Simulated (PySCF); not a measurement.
F4Se, triplet, at a GFN2-xTB geometry (a higher spin typed on purpose: for a closed-shell molecule this is an excited state).

Here is a job for PySCF.
```python
from pyscf import gto, scf, dft

mol = gto.Mole()
mol.atom = '''
    Se    0.000000   -0.000000    0.000000
    F     1.112814    1.521769   -0.007870
    F     1.521789   -1.112795    0.006445
    F    -1.112814   -1.521769    0.007870
    F    -1.521789    1.112795   -0.006445
'''
mol.basis = 'sto-3g'
mol.charge = 0
mol.spin = 2
mol.verbose = 4
mol.build()

mf = dft.UKS(mol)
mf.xc = 'pbe'
mf.kernel()
```

### Question
Give the HOMO energy at the level PBE/STO-3G in PySCF.

### Answer
-1.76 eV

### Question
What is the computed total energy (PBE/STO-3G)?

### Answer
-2767.4108 Eh

### Question
What is the computed Mulliken (on the basis functions themselves) charges in atom order (PBE/STO-3G)?

### Answer
Se1 0.46, F2 -0.12, F3 -0.12, F4 -0.12, F5 -0.12

### Question
What dipole moment does PBE/STO-3G give?

### Answer
0.00 D (the geometry used here is practically square-planar, so the bond dipoles cancel; SeF4 in its singlet ground state is see-saw-shaped and polar)

### Question
Give the nuclear repulsion energy at the level PBE/STO-3G.

### Answer
430.6107 Eh

These values belong to the state on which the SCF converged, which isn't shown to be the lowest.
